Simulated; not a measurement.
Problem. Valence configurations of the rutherfordium ion Rf2+ (all share [Rn]). Calculated with a radial shooting solver on a logarithmic mesh with Libxc functionals: scalar-relativistic Kohn-Sham, PBE, spin-polarised, spherical densities, point nucleus; open shells are filled with parallel spins first (spin-orbit coupling, left out, can overturn this in heavy ions). Order these by energy: 5f13 6d1 7s2; 5f13 7s2 7p1; 5f13.5 6d0.5 7s2; 5f14 6d1 7s1; 5f13 6d2 7s1; 5f14 6d2; 5f14 7s1.5 7p0.5; 5f13 6d1 7p2; 5f14 7s2; 5f13.5 7s2 7p0.5.

Solution. From the lowest, in eV above it: 5f14 7s2 0.000; 5f14 6d1 7s1 1.603; 5f14 7s1.5 7p0.5 3.657; 5f14 6d2 4.202; 5f13.5 6d0.5 7s2 9.453; 5f13.5 7s2 7p0.5 12.641; 5f13 6d1 7s2 19.713; 5f13 6d2 7s1 19.938; 5f13 7s2 7p1 27.002; 5f13 6d1 7p2 35.225. NIST lists [Rn] 5f14 7s2 as the ground configuration; this level of theory agrees among the configurations tried. The energies are those of spherical high-spin densities, not of single terms.

Cost: 10 timed runs behind this took 0.39 to 0.42 s of wall time each (median 0.4 s), on one thread (processor not recorded).
